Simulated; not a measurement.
The mercury ion Hg+, configuration [Xe] 4f14 5d10 6s1 (the NIST ground configuration).

All-electron calculation, Dirac Kohn-Sham, LDA (Slater exchange, Perdew-Zunger correlation), spin-unpolarised, spherical densities, point nucleus. Program: a radial shooting solver on a logarithmic mesh with Libxc functionals.

Energy parts (hartree):
total: -19650.9625
kinetic: 22675.1249
electron-nucleus: -49570.9025
Hartree: 7607.4026
exchange-correlation: -362.5875

Orbitals (lengths in bohr, moments of r in powers of bohr):
| orbital | occ. | eigenvalue (hartree) | <r^4> | <r^2> |
|---|---|---|---|---|
| 1s1/2 | 2 | -3049.875 | 3.999e-07 | 0.0003811 |
| 2s1/2 | 2 | -540.4152 | 0.00005794 | 0.005743 |
| 2p1/2 | 2 | -518.5916 | 0.00003434 | 0.004056 |
| 2p3/2 | 4 | -447.0770 | 0.00005390 | 0.005242 |
| 3s1/2 | 2 | -128.4701 | 0.002104 | 0.03729 |
| 3p1/2 | 2 | -118.6351 | 0.001830 | 0.03395 |
| 3p3/2 | 4 | -102.7978 | 0.002551 | 0.04035 |
| 3d3/2 | 4 | -86.48713 | 0.001684 | 0.03088 |
| 3d5/2 | 6 | -83.09168 | 0.001861 | 0.03261 |
| 4s1/2 | 2 | -28.48107 | 0.04695 | 0.1802 |
| 4p1/2 | 2 | -24.26837 | 0.04990 | 0.1834 |
| 4p3/2 | 4 | -20.43486 | 0.06895 | 0.2159 |
| 4d3/2 | 4 | -13.54361 | 0.08144 | 0.2267 |
| 4d5/2 | 6 | -12.82901 | 0.08977 | 0.2381 |
| 5s1/2 | 2 | -4.68116 | 1.208 | 0.9120 |
| 4f5/2 | 6 | -3.95013 | 0.1554 | 0.2774 |
| 4f7/2 | 8 | -3.79590 | 0.1647 | 0.2853 |
| 5p1/2 | 2 | -3.28608 | 1.706 | 1.065 |
| 5p3/2 | 4 | -2.60725 | 2.539 | 1.293 |
| 5d3/2 | 4 | -0.74439 | 10.95 | 2.439 |
| 5d5/2 | 6 | -0.67503 | 13.20 | 2.662 |
| 6s1/2 | 1 | -0.55547 | 76.63 | 7.039 |

The highest occupied level is 6s1/2 at -15.115 eV. Summed over all electrons, <r^2> = 50.43 bohr^2, which gives a Langevin (diamagnetic) susceptibility term of -39.9 x 10^-6 cm^3/mol.

Cost: the run behind this took 0.22 s of wall time on one thread (processor not recorded).
